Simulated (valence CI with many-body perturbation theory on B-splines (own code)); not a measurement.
**Sensitivity of CI+MBPT for Cm⁷⁵⁺**

Calculated by relativistic CI+MBPT: three valence electrons over a frozen Dirac-Fock core [Ar], radial functions for each j: 6 s, 6 p, 5 d, 5 f, 1 g, with the one-electron correlation potential Σ1 (screened to all orders), the two-electron term Σ2, the three-electron term Σ3, Breit, model QED; selected single and double excitations, second order for the rest, scaled by the run's own slope (own B-spline code, finite nucleus).

The last digits are not significant, and no measured levels were compared; by estimate large intervals hold to a few tenths of a per cent, small ones and those within an open d or f shell to about a per cent. Only levels of the ground parity were solved; by the run's estimate the other parity begins above the list, which can be wrong where configurations are misplaced.

The reference run has the lowest level (3d3/2^3) J=3/2 and an ionisation energy of 9817.07 eV. Its largest variational space holds 2009 state functions.

Levels are named by their leading jj configuration (3d3/2^4 stands for four electrons in 3d with j = 3/2), which in mixed levels can hold well under half, so a name can repeat and another be missing. Letters in brackets count levels of one name in rising energy.

Changed runs:
A. scale of Σ1 1 → 0.9
B. averaging of valence orbitals over low configurations on → off
C. Breit term on → off
D. correlating orbitals by l 3 3 3 3 1 → 0 0 0 0 0 (bad on purpose)

Excitation energies of the reference run in cm⁻¹, and shifts in cm⁻¹:

| Level | Reference | A | B | C | D |
| --- | --- | --- | --- | --- | --- |
| (3d3/2^2 3d5/2) J=5/2 [a] | 1926380 | -472 | +157 | +41537 | -1652 |
| (3d3/2^2 3d5/2) J=3/2 | 1993230 | -473 | +70 | +35642 | -1026 |
| (3d3/2^2 3d5/2) J=9/2 | 2020250 | -472 | +34 | +72083 | -1288 |
| (3d3/2^2 3d5/2) J=7/2 | 2036420 | -475 | +36 | +61956 | -1067 |
| (3d3/2^2 3d5/2) J=1/2 | 2053790 | -475 | -19 | +40444 | -476 |
| (3d3/2^2 3d5/2) J=5/2 [b] | 2338780 | -485 | -239 | +37203 | +1847 |
| Ionisation energy (eV) | 9817.07 | -0.29 | +0.04 | +12.94 | -0.54 |

Time and hardware: 5 timed runs behind this took 7.7 to 15 s of wall time each (median 14 s), on one thread of Intel Xeon Platinum 8488C (Sapphire Rapids). The hosts were shared with other jobs, which can slow a run.
